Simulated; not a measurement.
Reactions of CH₃ClMgO (`C[O][Mg][Cl]`).

Calculated with an electronic-structure code (gas phase, PBE0-D4/def2-TZVP geometries, no zero-point term in ΔE). CCSD(T)/CBS is the MP2 limit (def2-TZVPP, def2-QZVPP) plus CCSD(T) − MP2 in def2-TZVPP, frozen cores. This one scheme is used for every species. Functionals use def2-TZVPP. Open shells (•) are unrestricted, without spin–orbit coupling. For Ga, Ge, Mg outer-core shells are correlated without core-valence functions, which leaves a few kJ/mol of doubt a bond. Scalar relativity is left out up to krypton. One conformer a species, not always the lowest.

```json
{"reaction": "`C[O][Mg][Cl]` + `[SiH3][GeH3]` → `C[O][MgH]` + `[SiH3][GeH2][Cl]`", "CCSD(T)/CBS(def2) (eV)": "?"}
{"reaction": "`C[O][Mg][Cl]` + CH₃SH → `C[S][Mg][Cl]` + CH₃OH", "CCSD(T)/CBS(def2) (eV)": "0.06"}
{"reaction": "`C[O][Mg][Cl]` + `O[Si]F` → `CO[Si]F` + `[OH][Mg][Cl]`", "CCSD(T)/CBS(def2) (eV)": "-0.06"}
{"reaction": "`C[O][Mg][Cl]` + `NC(N)=O` → `CNC(N)=O` + `[OH][Mg][Cl]`", "CCSD(T)/CBS(def2) (eV)": "-0.34"}
{"reaction": "`C[O][Mg][Cl]` → `[Mg][Cl]`• + `C[O]`•", "CCSD(T)/CBS(def2) (eV)": "4.45"}
{"reaction": "`C[O][Mg][Cl]` + NH₃ → `C[O][Mg][NH2]` + HCl", "CCSD(T)/CBS(def2) (eV)": "?"}
{"reaction": "`C[O][Mg][Cl]` + `CCC[SiH2]S` → `C[CH2][Mg][O]C` + `S[SiH2]CCl`", "CCSD(T)/CBS(def2) (eV)": "2.66"}
{"reaction": "`C[O][Mg][Cl]` + `N[Si]1(F)CO1` → `C[O][Mg][F]` + `N[Si]1(Cl)CO1`", "CCSD(T)/CBS(def2) (eV)": "?"}
{"reaction": "`C[O][Mg][Cl]` + `CSC=S` → `C[S][Mg][Cl]` + `COC=S`", "CCSD(T)/CBS(def2) (eV)": "0.20"}
{"reaction": "`C[O][Mg][Cl]` + `C[CH2][Ga]([Cl])[Cl]` → `C[CH2][Mg][Cl]` + `C[O][Ga]([Cl])[Cl]`", "CCSD(T)/CBS(def2) (eV)": "1.00"}
```

Question: Fill in the missing values. (Estimate.)

Answer: The calculation gave: `C[O][Mg][Cl]` + `[SiH3][GeH3]` → `C[O][MgH]` + `[SiH3][GeH2][Cl]`: +1.36 eV; `C[O][Mg][Cl]` + NH₃ → `C[O][Mg][NH2]` + HCl: +1.51 eV; `C[O][Mg][Cl]` + `N[Si]1(F)CO1` → `C[O][Mg][F]` + `N[Si]1(Cl)CO1`: +0.69 eV.

Largest T1 diagnostic: 0.019, for `C[O]`•.

Wall times of runs on species here (2 to 15 atoms): PBE0-D4/def2-TZVPP single point (28 runs), 0.2 to 6.5 s each on 2 to 4 threads, plus one NVIDIA H100 GPU for one of the runs; PBE0-D4/def2-TZVP vibrational analysis (25 runs), 1.5 s to 3.9 min each on 2 to 4 threads. They ran on various AMD EPYC, Arm Neoverse and Intel Xeon processors (where recorded). Some hosts and some GPUs were shared with other jobs. The program was a development build.
